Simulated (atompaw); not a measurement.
# Building the PAW (atompaw) potential for Co (LDA (PW92), scalar-relativistic).

Co, PAW, made with atompaw 4.2.0.5 (LDA (PW92), scalar-relativistic). Core [Ar], reference 3d7 4s1.5 4p0.5. Waves: 4s (bound): rc 3.00 bohr; 4s channel at -0.05 Ry: rc 3.00 bohr; 4p (bound): rc 3.00 bohr; 4p channel at 3 Ry: rc 3.00 bohr; 3d (bound): rc 1.70 bohr; 3d channel at 2 Ry: rc 1.70 bohr. Local part: troulliermartins scheme with l = 3 at 0.5 Ry, radius 2.70 bohr. Core correction: smooth core density matched at 2.60 bohr. Augmentation charge: sinc compensation charge, radius 2.20 bohr; PAW radius 3.00 bohr; waves and projectors: custom rrkj vanderbiltortho.

(1) Estimate the cutoffs (Ry, on a coarse ladder) from which the occupation-weighted sum of valence levels, in a spherical-Bessel basis at the reference potential, stays within 10 and 1 mRy of its value at 400 Ry.

(2) Does the potential have ghost states?

(3) Is the overlap operator S = 1 + Σ q|β⟩⟨β| positive definite (Bessel basis up to 400 Ry)?

(4) Which valence shell sets the plane-wave cutoff?

Answers

(1) 35 Ry and 60 Ry.

(2) No extra level below or beside the all-electron valence levels (s, p, d, f tested).

(3) Yes: its lowest eigenvalue is 0.37 (s channel).

(4) 3d: its level needs 40 Ry to come within 1 mRy, against 6 Ry for 4s.

Timing: the atompaw run behind this took 8.8 s (wall time) on one thread (processor not recorded).
